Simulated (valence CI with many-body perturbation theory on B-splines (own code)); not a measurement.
## E1 line list for Rf C

Computed by valence CI with perturbative core correlation (CI+MBPT): three valence electrons over a frozen Dirac-Fock core [He], radial functions for each j: 11 s, 11 p, 10 d, 8 f, 5 g, 2 h, with the one-electron correlation potential Σ1, the two-electron term Σ2, the three-electron term Σ3, Breit, model QED; selected CI, second order for the rest, scaled by the run's own slope (own B-spline code, finite nucleus).

No measured spectrum was set against this ion. As an estimate, large intervals hold to a few tenths of a per cent, small ones and those within an open d or f shell to about a per cent.

Lines 151 to 200 of 582 in falling wavelength, among levels below 315220 × 10³ cm⁻¹, chosen from the strongest by gf and those to the six lowest levels. Wavelengths and rates use the calculated energies. Electric multipoles are in the length gauge, E1 and E2 with the static RPA response of the core. Weak lines are less certain than strong ones. Lines between different terms over intervals too small for the method are left out, as are lines whose strength nearly cancels. The highest levels of a list are the least certain.

Levels are named by their leading jj configuration (3d3/2^4 stands for four electrons in 3d with j = 3/2), which in mixed levels can hold well under half, so a name can repeat and another be missing. Letters in brackets count levels of one name in rising energy.

| λ vac (Å) | Upper | Lower | A (s⁻¹) | log gf | Branch % |
| --- | --- | --- | --- | --- | --- |
| 4.535 | (2s 2p1/2 5p3/2) J=1/2 | (2p1/2^2 4p3/2) J=3/2 | 3.60e+13 | -0.65 | 5.2 |
| 4.522 | (2s 2p1/2 5p1/2) J=3/2 | (2s 2p1/2 4d3/2) J=3/2 [b] | 1.51e+13 | -0.73 | 1.5 |
| 4.511 | (2s 2p1/2 5p1/2) J=1/2 [a] | (2s 2p1/2 4d3/2) J=3/2 [a] | 6.73e+13 | -0.39 | 8.8 |
| 4.511 | (2s 2p1/2 5s) J=3/2 | (2s 2p1/2 4p3/2) J=3/2 [b] | 2.80e+13 | -0.47 | 4.2 |
| 4.511 | (2s 2p1/2 5p1/2) J=1/2 [b] | (2s 2p1/2 4d3/2) J=1/2 | 2.95e+13 | -0.75 | 4.6 |
| 4.510 | (2s 2p1/2 5p1/2) J=3/2 | (2s 2p1/2 4d3/2) J=5/2 | 5.08e+13 | -0.21 | 5.2 |
| 4.509 | (2s^2 5p1/2) J=1/2 | (2s^2 4d3/2) J=3/2 | 6.80e+13 | -0.38 | 14.3 |
| 4.509 | (2p1/2^2 5p1/2) J=1/2 | (2p1/2^2 4d3/2) J=3/2 | 5.94e+13 | -0.44 | 10.1 |
| 4.509 | (2s 2p1/2 5s) J=3/2 | (2s 2p1/2 4p3/2) J=5/2 | 9.48e+13 | 0.06 | 14.3 |
| 4.506 | (2s 2p1/2 5s) J=1/2 [a] | (2s 2p1/2 4p3/2) J=3/2 [a] | 1.27e+14 | -0.11 | 19.6 |
| 4.505 | (2s 2p1/2 5p1/2) J=1/2 [b] | (2s 2p1/2 4d3/2) J=3/2 [b] | 3.75e+13 | -0.64 | 5.8 |
| 4.503 | (2s^2 5s) J=1/2 | (2s^2 4p3/2) J=3/2 | 1.27e+14 | -0.11 | 18.7 |
| 4.502 | (2s 2p1/2 5s) J=1/2 [b] | (2s 2p1/2 4p3/2) J=1/2 | 5.58e+13 | -0.47 | 8.9 |
| 4.500 | (2s 2p1/2 5s) J=1/2 [b] | (2s 2p1/2 4p3/2) J=3/2 [b] | 7.10e+13 | -0.37 | 11.3 |
| 4.499 | (2p1/2^2 5s) J=1/2 | (2p1/2^2 4p3/2) J=3/2 | 9.08e+13 | -0.26 | 14.7 |
| 4.131 | (2s 2p1/2 5p3/2) J=3/2 [b] | (2s 2p1/2 4d5/2) J=5/2 [b] | 2.39e+13 | -0.61 | 4.7 |
| 4.130 | (2p1/2^2 5p3/2) J=3/2 | (2p1/2^2 4d5/2) J=5/2 | 2.82e+13 | -0.54 | 5.2 |
| 4.129 | (2s 2p1/2 5p3/2) J=3/2 [a] | (2s 2p1/2 4d5/2) J=5/2 [a] | 2.82e+13 | -0.54 | 8.0 |
| 4.127 | (2s^2 5p3/2) J=3/2 | (2s^2 4d5/2) J=5/2 | 2.82e+13 | -0.54 | 15.6 |
| 4.125 | (2s 2p1/2 5p3/2) J=5/2 | (2s 2p1/2 4d5/2) J=7/2 | 2.51e+13 | -0.42 | 14.4 |
| 4.034 | (2s 2p1/2 5g7/2) J=5/2 | (2s 2p1/2 4f7/2) J=5/2 | 1.35e+13 | -0.70 | 3.0 |
| 4.032 | (2p1/2^2 5g7/2) J=7/2 | (2p1/2^2 4f7/2) J=7/2 | 1.49e+13 | -0.54 | 3.3 |
| 4.032 | (2s 2p1/2 5g7/2) J=7/2 [b] | (2s 2p1/2 4f7/2) J=7/2 [b] | 1.29e+13 | -0.60 | 2.9 |
| 4.031 | (2s 2p1/2 5g7/2) J=7/2 [a] | (2s 2p1/2 4f7/2) J=7/2 [a] | 1.48e+13 | -0.54 | 3.3 |
| 4.031 | (2s^2 5g7/2) J=7/2 | (2s^2 4f7/2) J=7/2 | 1.48e+13 | -0.54 | 3.3 |
| 4.030 | (2s 2p1/2 5g7/2) J=9/2 | (2s 2p1/2 4f7/2) J=9/2 | 1.41e+13 | -0.46 | 3.1 |
| 3.995 | (2s 2p1/2 5g9/2) J=7/2 | (2s 2p1/2 4f7/2) J=5/2 | 3.98e+14 | 0.88 | 91.0 |
| 3.994 | (2p1/2^2 5g9/2) J=9/2 | (2p1/2^2 4f7/2) J=7/2 | 4.24e+14 | 1.01 | 97.0 |
| 3.993 | (2s 2p1/2 5g9/2) J=9/2 [b] | (2s 2p1/2 4f7/2) J=7/2 [b] | 4.03e+14 | 0.98 | 92.2 |
| 3.993 | (2s 2p1/2 5g9/2) J=7/2 | (2s 2p1/2 4f7/2) J=7/2 [b] | 2.63e+13 | -0.30 | 6.0 |
| 3.993 | (2s 2p1/2 5g9/2) J=9/2 [a] | (2s 2p1/2 4f7/2) J=7/2 [a] | 4.24e+14 | 1.01 | 97.0 |
| 3.992 | (2s^2 5g9/2) J=9/2 | (2s^2 4f7/2) J=7/2 | 4.24e+14 | 1.01 | 97.1 |
| 3.991 | (2s 2p1/2 5g9/2) J=11/2 | (2s 2p1/2 4f7/2) J=9/2 | 4.24e+14 | 1.08 | 97.1 |
| 3.991 | (2s 2p1/2 5g9/2) J=9/2 [b] | (2s 2p1/2 4f7/2) J=9/2 | 2.11e+13 | -0.30 | 4.8 |
| 3.961 | (2p1/2^2 5f5/2) J=5/2 | (2p1/2^2 4d5/2) J=5/2 | 1.76e+13 | -0.61 | 2.3 |
| 3.959 | (2s 2p1/2 5f5/2) J=5/2 [b] | (2s 2p1/2 4d5/2) J=5/2 [b] | 1.30e+13 | -0.74 | 1.6 |
| 3.956 | (2s 2p1/2 5f5/2) J=5/2 [a] | (2s 2p1/2 4d5/2) J=5/2 [a] | 1.74e+13 | -0.61 | 2.2 |
| 3.953 | (2s 2p1/2 5f5/2) J=7/2 | (2s 2p1/2 4d5/2) J=7/2 | 1.64e+13 | -0.51 | 2.1 |
| 3.952 | (2s^2 5f5/2) J=5/2 | (2s^2 4d5/2) J=5/2 | 1.75e+13 | -0.61 | 2.1 |
| 3.908 | (2s 2p1/2 5g7/2) J=5/2 | (2s 2p1/2 4f5/2) J=3/2 | 3.75e+14 | 0.71 | 83.3 |
| 3.906 | (2s 2p1/2 5g7/2) J=7/2 [b] | (2s 2p1/2 4f5/2) J=5/2 [b] | 3.87e+14 | 0.85 | 86.0 |
| 3.906 | (2s 2p1/2 5g7/2) J=5/2 | (2s 2p1/2 4f5/2) J=5/2 [b] | 4.63e+13 | -0.20 | 10.3 |
| 3.906 | (2p1/2^2 5g7/2) J=7/2 | (2p1/2^2 4f5/2) J=5/2 | 4.21e+14 | 0.89 | 93.6 |
| 3.906 | (2s 2p1/2 5g7/2) J=7/2 [a] | (2s 2p1/2 4f5/2) J=5/2 [a] | 4.22e+14 | 0.89 | 93.7 |
| 3.905 | (2s^2 5g7/2) J=7/2 | (2s^2 4f5/2) J=5/2 | 4.21e+14 | 0.89 | 93.7 |
| 3.904 | (2s 2p1/2 5g7/2) J=9/2 | (2s 2p1/2 4f5/2) J=7/2 | 4.21e+14 | 0.98 | 93.7 |
| 3.904 | (2s 2p1/2 5g7/2) J=7/2 [b] | (2s 2p1/2 4f5/2) J=7/2 | 3.47e+13 | -0.20 | 7.7 |
| 3.898 | (2s 2p1/2 5f7/2) J=5/2 | (2s 2p1/2 4d5/2) J=3/2 | 2.29e+14 | 0.50 | 30.1 |
| 3.897 | (2p1/2^2 5f7/2) J=7/2 | (2p1/2^2 4d5/2) J=5/2 | 2.58e+14 | 0.67 | 34.1 |
| 3.895 | (2s 2p1/2 5f7/2) J=7/2 [b] | (2s 2p1/2 4d5/2) J=5/2 [b] | 2.35e+14 | 0.63 | 30.9 |

Q: How does gf follow from A for the line at 4.502 Å?

A: gf = 1.4992 × (2J+1)_upper × A / σ², with σ = 22213961 cm⁻¹ and 2J+1 = 2: gf = 0.339.

Timing: the calculation behind this took 70 s on one thread of Arm Neoverse V2. The host was shared, so the time is rough.
